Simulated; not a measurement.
Isoelectronic series with 52 electrons, each ion in its NIST ground configuration. Calculated with a radial shooting solver on a logarithmic mesh with Libxc functionals: Dirac Kohn-Sham, PBEsol, spin-unpolarised, spherical densities, point nucleus; open shells fill j = l - 1/2 first. Total energies (hartree) and orbital eigenvalues (eV) (* marks an orbital that is empty in some or all of the ions):

ion        configuration  E (hartree)     5p3/2*     5p1/2*     5s1/2*      4d5/2
Te     [Kr] 4d10 5s2 5p4  -6793.92423    -5.6321    -6.4296   -15.0192   -40.7688
La5+   [Kr] 4d10 5s2 5p4   -8488.7802   -68.7649   -71.8312   -87.8154  -155.0061
Sm10+  [Kr] 4d10 4f4 5s2  -10403.6821  -154.3578  -160.4519  -182.4026  -286.2011
Ho15+  [Kr] 4d10 4f4 5s2  -12550.2512  -278.2717  -289.8967  -319.3213  -486.6572
Hf20+      [Kr] 4d10 4f6  -14938.1335  -422.8292  -442.0259  -478.7003  -709.3290
Ir25+      [Kr] 4d10 4f6  -17576.1110  -604.3066  -634.9923  -679.7756  -995.6585
Pb30+      [Kr] 4d10 4f6  -20478.4121  -815.1990  -861.8402  -915.1198  -1326.075
Fr35+      [Kr] 4d10 4f6  -23662.5102  -1055.530  -1123.861  -1186.102  -1700.213
U40+       [Kr] 4d10 4f6  -27150.3451  -1325.462  -1422.831  -1494.595  -2117.916
Bk45+      [Kr] 4d10 4f6  -30969.9779  -1625.252  -1761.082  -1843.055  -2579.134
No50+      [Kr] 4d10 4f6  -35158.2221  -1955.215  -2141.671  -2234.702  -3083.873

Cost: 11 timed runs behind this took 0.13 to 0.17 s of wall time each (median 0.15 s), on one thread (processor not recorded).
